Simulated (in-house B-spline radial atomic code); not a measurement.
# Db: [Rn] 5f14 6d3 7s2

Level of theory: Dirac-Kohn-Sham RPBE, spherical fractional occupations, Fermi nucleus of rms radius 5.95995 fm; calculated with a radial B-spline atomic code at the basis-set limit.

Z_r = [3n² - l(l+1)]/(2<r>); Z_e = n√(-2ε); the last column is Slater's effective charge. Values are occupation-weighted means over j. An effective charge above Z reflects the relativistic contraction of the inner shells.

```json
{"shell": "1s", "electrons": "2", "ε (eV)": "-161080", "<r> (bohr)": "0.01106", "Z_r": "135.60", "Z_e": "108.81", "Slater": "104.70"}
{"shell": "2s", "electrons": "2", "ε (eV)": "-31737", "<r> (bohr)": "0.04547", "Z_r": "131.95", "Z_e": "96.59", "Slater": "100.85"}
{"shell": "2p", "electrons": "6", "ε (eV)": "-25767", "<r> (bohr)": "0.04404", "Z_r": "113.54", "Z_e": "87.04", "Slater": "100.85"}
{"shell": "3s", "electrons": "2", "ε (eV)": "-8337.7", "<r> (bohr)": "0.1195", "Z_r": "112.99", "Z_e": "74.26", "Slater": "93.75"}
{"shell": "3p", "electrons": "6", "ε (eV)": "-6696.4", "<r> (bohr)": "0.1256", "Z_r": "99.53", "Z_e": "66.55", "Slater": "93.75"}
{"shell": "3d", "electrons": "10", "ε (eV)": "-5208.6", "<r> (bohr)": "0.1173", "Z_r": "89.52", "Z_e": "58.70", "Slater": "83.85"}
{"shell": "4s", "electrons": "2", "ε (eV)": "-2285.3", "<r> (bohr)": "0.257", "Z_r": "93.40", "Z_e": "51.84", "Slater": "77.25"}
{"shell": "4p", "electrons": "6", "ε (eV)": "-1742.8", "<r> (bohr)": "0.2801", "Z_r": "82.10", "Z_e": "45.27", "Slater": "77.25"}
{"shell": "4d", "electrons": "10", "ε (eV)": "-1196.9", "<r> (bohr)": "0.2929", "Z_r": "71.70", "Z_e": "37.52", "Slater": "65.85"}
{"shell": "4f", "electrons": "14", "ε (eV)": "-716.99", "<r> (bohr)": "0.2811", "Z_r": "64.02", "Z_e": "29.04", "Slater": "54.45"}
{"shell": "5s", "electrons": "2", "ε (eV)": "-547", "<r> (bohr)": "0.5163", "Z_r": "72.63", "Z_e": "31.70", "Slater": "47.35"}
{"shell": "5p", "electrons": "6", "ε (eV)": "-367.5", "<r> (bohr)": "0.5841", "Z_r": "62.48", "Z_e": "25.99", "Slater": "47.35"}
{"shell": "5d", "electrons": "10", "ε (eV)": "-180.12", "<r> (bohr)": "0.6762", "Z_r": "51.02", "Z_e": "18.19", "Slater": "33.85"}
{"shell": "6s", "electrons": "2", "ε (eV)": "-83.089", "<r> (bohr)": "1.114", "Z_r": "48.48", "Z_e": "14.83", "Slater": "15.35"}
{"shell": "6p", "electrons": "6", "ε (eV)": "-39.585", "<r> (bohr)": "1.401", "Z_r": "37.83", "Z_e": "10.23", "Slater": "15.35"}
{"shell": "5f", "electrons": "14", "ε (eV)": "-23.018", "<r> (bohr)": "0.9038", "Z_r": "34.85", "Z_e": "6.50", "Slater": "22.45"}
{"shell": "7s", "electrons": "2", "ε (eV)": "-6.3326", "<r> (bohr)": "3.137", "Z_r": "23.43", "Z_e": "4.78", "Slater": "3.30"}
{"shell": "6d", "electrons": "3", "ε (eV)": "-2.938", "<r> (bohr)": "2.584", "Z_r": "19.73", "Z_e": "2.79", "Slater": "4.30"}
```

The least bound orbital is 6d5/2 at -2.489 eV, while the most diffuse is 7s1/2 (<r> = 3.137 bohr against 2.698 bohr): energy order and size order differ.

Spin-orbit splittings of the orbital energies (j = l + 1/2 above j = l - 1/2 when positive): 2p 7571 eV, 3p 1803 eV, 3d 331.9 eV, 4p 500.1 eV, 4d 85.91 eV, 4f 24.53 eV, 5p 135 eV, 5d 19.68 eV, 6p 22.62 eV, 5f 3.33 eV, 6d 1.121 eV.

For the 1s electron the small component carries 17.5 % of the norm, the zero-frequency Breit interaction raises the level by 823.4 eV, self-energy by 617.1 eV, and vacuum polarisation lowers it by 191.3 eV.

Time and hardware: the run behind this took 5.5 s on one thread (processor not recorded).
